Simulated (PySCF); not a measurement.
## C$_{7}$H$_{4}$NOP: full NMR table

```yaml
Formula: C7H4NOP
SMILES: C#Cc1pc(C)oc1C#N
Point_group_of_the_computed_structure: C1
Carbon_signals: 7
Proton_signals: 2
```

Atom-mapped SMILES (the numbers label the heavy atoms): `[CH:1]#[C:2][c:3]1[p:4][c:5]([CH3:6])[o:7][c:8]1[C:9]#[N:10]`. Hydrogens are named by the atom that carries them.

Computational details: geometry: GFN2-xTB, shieldings: GIAO PBE0/pcSseg-1, in PySCF (relativity neglected, one computed conformer, in vacuum, equivalent nuclei averaged).

δ = σ(ref) − σ, references computed at the same level: TMS for ¹H (σ = 31.72 ppm) and ¹³C (σ = 186.93 ppm); ³¹P (σ = 318.38 ppm) against H3PO4; ¹⁵N (σ = 267.73 ppm) vs NH3; H2O for ¹⁷O (σ = 336.08 ppm).

```tsv
carbon	δC, type	δH (multiplicity)	HMBC from (2–3 bonds)	span of the C tensor (ppm)
C1	105.6, CH	3.82 (s)	–	149
C2	78.2, C	–	H(C1)	294
C3	147.9, C	–	H(C1)	210
C5	210.7, C	–	H(C6)	268
C6	22.1, CH3	2.84 (m)	–	42
C8	143.4, C	–	–	140
C9	115.3, C	–	–	332
```

Other nuclei:
```tsv
atoms	nucleus	environment	δ (ppm)	σ (ppm)
P4	³¹P	phosphorus bonded to 2 C, in a 5-membered ring	150.8	167.6
N10	¹⁵N	nitrile nitrogen	336.9	-69.2
O7	¹⁷O	aromatic ring oxygen	360.9	-24.8
```

- δC 210.7, 143.4: substituted aromatic carbon next to the ring oxygen.
- δC 147.9: substituted aromatic carbon.
- δC 115.3: nitrile carbon; typical of a nitrile.
- δC 105.6: terminal alkyne carbon.
- δC 78.2: alkyne carbon; sp carbons lie upfield of alkene carbons because the cylindrical π system leaves one tensor component strongly shielded.

Splittings by ³¹P in the carbon and heteronuclear signals aren't shown, as no couplings were computed. Shifts are as computed. Against solution values, carbons near 30 ppm lie about +3 ppm off and those near 130 ppm about +5 ppm. Of 1211 compounds with measured shifts, 218 miss one by over three times the rms of a fit or turn the order of signals round; such compounds aren't used in these exercises. Unscaled 17O shifts of doubly bonded oxygen tend to come out too high, by tens of ppm or more. Experimental scales use liquid or dissolved standards, which lie at an offset from isolated NH3 (liquid NH3: subtract about 20 ppm) and H2O (liquid H2O: subtract about 36 ppm) and H3PO4. Unscaled 15N shifts of sp2 nitrogen come out 20 to 40 ppm too high even then. Multiplicities follow the n + 1 count of equivalent neighbours, as no J values were calculated; m marks all less simple cases, F and P coupling included.

Run time: the PBE0/pcSseg-1 NMR shielding run behind this (14 atoms in its input) took 93 s of wall time on one thread (processor not recorded).
